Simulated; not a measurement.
Input (B97M-V/def2-TZVPD) for triplet CuH, an excited state (the ground state is a singlet), at a B3LYP-D3(BJ)/def2-TZVP geometry:

Input:
```yaml
crystal:
  periodic: [false, false, false]
  atoms:
    - {symbol: Cu, position_ang: [-0.00000000, -0.00000000, -0.05332008]}
    - {symbol: H, position_ang: [0.00000000, 0.00000000, 1.54628228]}
basis:
  gaussian:
    orbitals: def2-TZVPD
hamiltonian:
  xc: {name: B97M-V}
magnetization: {spin_polarized: true, initial_magnetization: 2}
output: {forces: true}
```

End of the output:

```
integrals: 0.02 GiB planned
520 factors; their error is unknown
mean field: 0.25 GiB planned
mean field evaluation 1: about -44643.9026 eV, gradient 1.8e1 eV
mean field evaluation 2: about -44637.9202 eV, gradient 6.4e1 eV
mean field evaluation 4: about -44644.6191 eV, gradient 4.2e0 eV
mean field evaluation 8: about -44644.6489 eV, gradient 5.0e-3 eV
mean field evaluation 16: about -44642.1580 eV, gradient 2.6e1 eV
mean field evaluation 32: about -44643.6882 eV, gradient 1.5e1 eV
mean field -44644.64886755 eV, -1640.6605846528 hartree, gradient 1.4e-5 eV, S^2 2.001985; 5 other end points of the search recorded, 0 dependent functions left out
the calculation of the forces begins
reference -44644.64893454 eV, -1640.6605871145 hartree; 16, 14 occupied and 41, 43 virtual orbitals, 520 factors
Total energy: -44644.64893454 eV, -1640.6605871145 hartree
Atom 0 at    -0.000000    -0.000000    -0.053320 Å, force    -0.000000     0.000000     0.069659 eV/Å
Atom 1 at     0.000000     0.000000     1.546282 Å, force     0.000000     0.000000    -0.069659 eV/Å
Dipole moment:    -0.000000    -0.000000     0.063190 e Å
```
